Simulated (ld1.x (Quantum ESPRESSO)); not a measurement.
## cadmium (Cd): excitation energies, all-electron against TM

| Property | Result |
| --- | --- |
| Element | cadmium (Cd) |
| Generator | ld1.x (Quantum ESPRESSO) 7.5 |
| Type | norm-conserving Troullier–Martins (Kleinman–Bylander form) |
| Functional | LDA (PZ) |
| Relativity | scalar-relativistic |
| Frozen core | [Kr] |
| Valence charge | 12 |
| Reference configuration | 4d10 5s2 5p0 |
| Partial waves | 5s (bound): rc 1.80 bohr; 5p (bound, empty): rc 2.45 bohr; 4d (bound): rc 1.45 bohr |
| Local potential | all-electron potential smoothed inside 2.20 bohr (lloc = -1) |
| Core correction | Bessel-smoothed model core inside 0.90 bohr |

Energies are relative to the spin-unpolarised reference configuration 4d10 5s2 5p0; without spin polarisation the order of configurations can differ from experiment. Spin-polarised rows fill each open shell by Hund’s rule, majority spin first.

```json
{"valence configuration": "4d10 5s1 5p0", "charge": "+1", "ΔE all-electron (eV)": "9.628", "error AE − PS (meV)": "-2.2"}
{"valence configuration": "4d10 5s0 5p0", "charge": "+2", "ΔE all-electron (eV)": "27.148", "error AE − PS (meV)": "-29"}
{"valence configuration": "4d9 5s0 5p0", "charge": "+3", "ΔE all-electron (eV)": "65.404", "error AE − PS (meV)": "-129"}
{"valence configuration": "4d9 5s2 5p1", "charge": "0", "ΔE all-electron (eV)": "12.594", "error AE − PS (meV)": "-23"}
{"valence configuration": "4d10 5s1.5 5p0", "charge": "+0.5", "ΔE all-electron (eV)": "3.876", "error AE − PS (meV)": "-0.6"}
{"valence configuration": "4d10 5s0 5p2", "charge": "0", "ΔE all-electron (eV)": "9.913", "error AE − PS (meV)": "-1.3"}
{"valence configuration": "4d8 5s0 5p0", "charge": "+4", "ΔE all-electron (eV)": "119.682", "error AE − PS (meV)": "-615"}
{"valence configuration": "4d10 5s1 5p0 (spin-polarised)", "charge": "+1", "ΔE all-electron (eV)": "9.439", "error AE − PS (meV)": "-4.5"}
{"valence configuration": "4d9 5s0 5p0 (spin-polarised)", "charge": "+3", "ΔE all-electron (eV)": "65.228", "error AE − PS (meV)": "-122"}
```

Levels in the configuration 4d9 5s2 5p1:

| level | all-electron (eV) | pseudo (eV) |
| --- | --- | --- |
| 4d | -17.352 | -17.292 |
| 5s | -8.263 | -8.226 |
| 5p | -2.704 | -2.649 |

Time and hardware: the calculation behind this took 1.4 s of wall time on one thread (processor not recorded).
